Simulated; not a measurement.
Basis-set extrapolation for `[AlH2][CH]1O[SiH2]1` (PBE0-D4/def2-TZVP geometry, frozen core). Multiplicity 1, RHF reference.

```json
{"": "HF", "def2-TZVPP": "-646.511905", "def2-QZVPP": "-646.533993"}
{"": "MP2 correlation", "def2-TZVPP": "-0.603872", "def2-QZVPP": "-0.648335"}
{"": "CCSD(T) correlation", "def2-TZVPP": "-0.666211", "def2-QZVPP": "not run"}
```

Energies in hartree. Use E(X) = E(∞) + A·exp(−7.88·√X) for Hartree–Fock and E(X) = E(∞) + B·X^(−2.97) for correlation, with X = 3 and 4, and add CCSD(T) minus MP2 of the smaller set to the MP2 limit.

Q: What is the CCSD(T) energy at the basis-set limit?

A: HF limit: -646.533993 + (-0.022088) × 0.13774 = -646.53704. MP2 limit: -0.648335 + (-0.044463) × 0.74074 = -0.68127. Higher-order term: -0.666211 − (-0.603872) = -0.06234. Total: -647.28065 hartree, 269.2 kJ/mol below CCSD(T)/def2-TZVPP.

Wall-clock times of runs on this molecule (9 atoms): PBE0-D4/def2-TZVPP single point, 3.8 s; PBE0-D4/def2-TZVP vibrational analysis, 2.5 min. They ran on 2 threads of Arm Neoverse V1. The hosts were shared, and the program was a development build.
